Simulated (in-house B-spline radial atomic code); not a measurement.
Inner levels of rutherfordium as electrons are removed. A shift is the extra binding of the orbital against the neutral atom ([Rn] 5f14 6d2 7s2). The density at the nucleus is averaged over the nuclear charge. Computed with a radial B-spline atomic code at the basis-set limit: Dirac-Hartree-Fock, average of the configuration, finite nuclei.

For ions that NIST doesn't list, the configuration is carried over from the isoelectronic series.

```
  ion   configuration  shift of 4d5/2 (eV)  shift of 3d5/2 (eV)  shift of 4d3/2 (eV)  radius of 4d5/2 (bohr)  radius of 3d5/2 (bohr)  radius of 4d3/2 (bohr)  Σ<r²> (bohr²)  change of density at nucleus (bohr⁻³)
Rf45+  [Kr] 4d10 4f13              1609.96              1718.56              1615.96                 0.29016                 0.12062                 0.28022          3.031                               -47439.6
Rf46+  [Kr] 4d10 4f12              1686.75              1813.29              1693.84                 0.28856                 0.12054                 0.27876         2.9146                               -45969.2
Rf47+  [Kr] 4d10 4f11                    ?                    ?                    ?                       ?                       ?                       ?              ?                                      ?
Rf48+  [Kr] 4d10 4f10              1842.88              2006.79               1852.2                 0.28538                 0.12037                 0.27586         2.6921                               -42888.4
Rf49+   [Kr] 4d10 4f9              1922.22              2105.55              1932.69                 0.28381                 0.12028                 0.27441         2.5858                                 -41278
Rf50+   [Kr] 4d10 4f8              2002.41              2205.65              2014.03                 0.28224                 0.12019                 0.27298         2.4825                               -39620.6
Rf51+   [Kr] 4d10 4f7              2083.44              2307.07              2096.23                 0.28069                 0.12009                 0.27155         2.3821                               -37916.8
Rf52+   [Kr] 4d10 4f6              2165.31              2409.81              2179.28                 0.27915                 0.11999                 0.27013         2.2846                               -36165.6
Rf53+   [Kr] 4d10 4f5              2248.01              2513.87              2263.19                 0.27762                 0.11989                 0.26871         2.1898                               -34367.7
Rf54+   [Kr] 4d10 4f4              2331.55              2619.23              2347.94                  0.2761                 0.11978                 0.26731         2.0976                               -32523.1
Rf55+   [Kr] 4d10 4f3              2415.91              2725.89              2433.54                 0.27459                 0.11967                 0.26591         2.0079                               -30631.3
Rf56+   [Kr] 4d10 4f2              2501.11              2833.85              2519.97                 0.27309                 0.11956                 0.26452         1.9206                               -28692.3
Rf57+   [Kr] 4d10 4f1              2587.13              2943.09              2607.25                 0.27161                 0.11944                 0.26314         1.8356                               -26706.3
Rf58+       [Kr] 4d10              2673.97              3053.62              2695.36                 0.27013                 0.11932                 0.26177         1.7529                               -24673.2
Rf59+        [Kr] 4d9              2759.43              3160.21              2781.86                 0.26867                 0.11932                 0.26042         1.6595                               -21937.8
Rf60+        [Kr] 4d8              2845.49              3267.72              2868.98                 0.26735                 0.11919                  0.2592         1.5679                               -19158.6
Rf61+        [Kr] 4d7                    ?                    ?                    ?                       ?                       ?                       ?              ?                                      ?
Rf62+        [Kr] 4d6              3019.49              3485.44              3045.12                 0.26477                 0.11891                  0.2568         1.3894                               -13468.5
Rf63+        [Kr] 4d5              3107.43              3595.66              3134.15                 0.26349                 0.11877                 0.25562         1.3026                               -10557.3
Rf64+        [Kr] 4d4                    ?                    ?                    ?                       ?                       ?                       ?              ?                                      ?
Rf65+        [Kr] 4d3              3285.18              3818.79              3314.09                 0.26098                 0.11848                 0.25329         1.1335                                  -4603
Rf66+        [Kr] 4d2              3374.99               3931.7              3405.02                 0.25975                 0.11833                 0.25213         1.0512                                -1559.7
Rf67+        [Kr] 4d1              3465.42              4045.51              3496.58                 0.25852                 0.11818                 0.25099         0.9704                                 1527.9
```

Task: Fill in the row of Rf47+.

Result: shift of 4d5/2 (eV): 1764.39; shift of 3d5/2 (eV): 1909.37; shift of 4d3/2 (eV): 1772.59; radius of 4d5/2 (bohr): 0.28696; radius of 3d5/2 (bohr): 0.12045; radius of 4d3/2 (bohr): 0.27731; Σ<r²> (bohr²): 2.8017; change of density at nucleus (bohr⁻³): -44452.2.

Task: Fill in the row of Rf61+.

Result: shift of 4d5/2 (eV): 2932.18; shift of 3d5/2 (eV): 3376.13; shift of 4d3/2 (eV): 2956.74; radius of 4d5/2 (bohr): 0.26605; radius of 3d5/2 (bohr): 0.11905; radius of 4d3/2 (bohr): 0.258; Σ<r²> (bohr²): 1.4778; change of density at nucleus (bohr⁻³): -16335.4.

Task: Fill in the row of Rf64+.

Result: shift of 4d5/2 (eV): 3195.99; shift of 3d5/2 (eV): 3706.77; shift of 4d3/2 (eV): 3223.8; radius of 4d5/2 (bohr): 0.26223; radius of 3d5/2 (bohr): 0.11863; radius of 4d3/2 (bohr): 0.25445; Σ<r²> (bohr²): 1.2173; change of density at nucleus (bohr⁻³): -7602.3.

Run times: 24 timed runs behind this took 0.53 to 2.5 s of wall time each (median 0.74 s), on one thread (processor not recorded).
